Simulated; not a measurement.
```yaml
crystal:
  periodic: [true, true, true]
  atoms:
    - {symbol: C, position_ang: [1.537055, 2.348141, 0.498818]}
    - {symbol: C, position_ang: [0.762628, 1.114910, 1.301211]}
    - {symbol: P, position_ang: [-0.182673, 0.169999, 0.086944]}
    - {symbol: C, position_ang: [-1.243120, 0.981968, -0.894307]}
    - {symbol: C, position_ang: [-2.009878, 0.098503, -2.029294]}
    - {symbol: C, position_ang: [-0.977962, -1.088505, 1.114116]}
    - {symbol: C, position_ang: [-0.094495, -2.126389, 1.836281]}
    - {symbol: In, position_ang: [1.908792, -1.021536, -1.505233]}
    - {symbol: F, position_ang: [1.127110, -0.781237, -3.151319]}
    - {symbol: F, position_ang: [1.733110, -2.963542, -0.950716]}
    - {symbol: F, position_ang: [3.507614, -0.066346, -1.130208]}
    - {symbol: H, position_ang: [0.920978, 2.904351, -0.158310]}
    - {symbol: H, position_ang: [1.896034, 2.871191, 1.353613]}
    - {symbol: H, position_ang: [2.368502, 1.791007, -0.089740]}
    - {symbol: H, position_ang: [1.293243, 0.462807, 1.924940]}
    - {symbol: H, position_ang: [-0.109100, 1.575830, 1.739750]}
    - {symbol: H, position_ang: [-0.723867, 1.781230, -1.328959]}
    - {symbol: H, position_ang: [-1.942090, 1.410360, -0.255285]}
    - {symbol: H, position_ang: [-1.232961, -0.300686, -2.744707]}
    - {symbol: H, position_ang: [-2.530897, -0.719975, -1.577857]}
    - {symbol: H, position_ang: [-2.736653, 0.758762, -2.407331]}
    - {symbol: H, position_ang: [-1.663248, -0.744769, 1.743288]}
    - {symbol: H, position_ang: [-1.606741, -1.845428, 0.398852]}
    - {symbol: H, position_ang: [-0.805443, -2.754945, 2.361948]}
    - {symbol: H, position_ang: [0.680569, -2.443563, 1.214937]}
    - {symbol: H, position_ang: [0.410243, -1.470241, 2.575448]}
basis:
  gaussian: {orbitals: STO-3G, point_charges: [{charge: 0.50, position_ang: [6.355, 0.163, 0.903]}]}
hamiltonian: {xc: {name: revPBE0}, dispersion: d3bj}
```

```sh
$ dft run in.yaml --threads 11 --pin off --events-out ev --progress --plain --max-ram 174080MiB --backend cpu
```

It prints (some lines left out):

```
Error: YAML parse error: error: line 2 column 3: crystal: missing field `lattice` (a structure is typed as `lattice` and `atoms`, a molecule's as `atoms` in Å alone, or read from a run's directory, `checkpoint`)
 --> <input>:2:3
1 | crystal:
2 |   periodic: [true, true, true]
3 |   atoms:
4 |     - {symbol: C, position_ang: [1.537055, 2.348141, 0.498818]}
```

In this input the molecule is marked periodic without a cell. The program refused the input.
